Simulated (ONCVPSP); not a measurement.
LDA (Perdew-Zunger) ONCV dataset for radium (Ra), scalar-relativistic all-electron reference.

* Element: Ra
* Generator: ONCVPSP 4.0.1
* Type: optimised norm-conserving Vanderbilt (ONCV)
* Functional: LDA (Perdew-Zunger)
* Relativity: scalar-relativistic
* Frozen core: [Rn]
* Valence charge: 2
* Reference configuration: 6d0.5 7s1.5
* Partial waves: 7s: rc 3.85 bohr, ncon 3, nbas 7, qcut 1.8 1/bohr, 1 projector; p scattering state at 0.31 Ha: rc 3.85 bohr, ncon 5, nbas 10, qcut 2.5 1/bohr, 2 projectors, debl 1.7 Ha; 6d: rc 3.85 bohr, ncon 5, nbas 8, qcut 2.6 1/bohr, local; f scattering state at 0.03 Ha: rc 4.05 bohr, ncon 4, nbas 7, qcut 2.8 1/bohr, 3 projectors, debl 2.6 Ha
* Local potential: the d channel
* Core correction: none

All-electron outer shells of the reference configuration (LDA (Perdew-Zunger), scalar-relativistic, ld1.x):

```tsv
shell	level (eV)	outermost node (bohr)	outermost maximum (bohr)
6p	-16.46	0.98	1.84
7s	-3.34	2.00	4.05
6d	-1.33	1.22	3.07
```

Task: Is a potential produced?

Result: No. ONCVPSP 4.0.1 stopped with "ERROR pspot: first pseudo wave function has node, program will stop": the optimised pseudo-wave of the first projector has a node, so the radial equation cannot be inverted for a potential. It happened in the s channel.

Cost: the ONCVPSP run behind this lasted 0.64 s of wall time on one thread (processor not recorded).
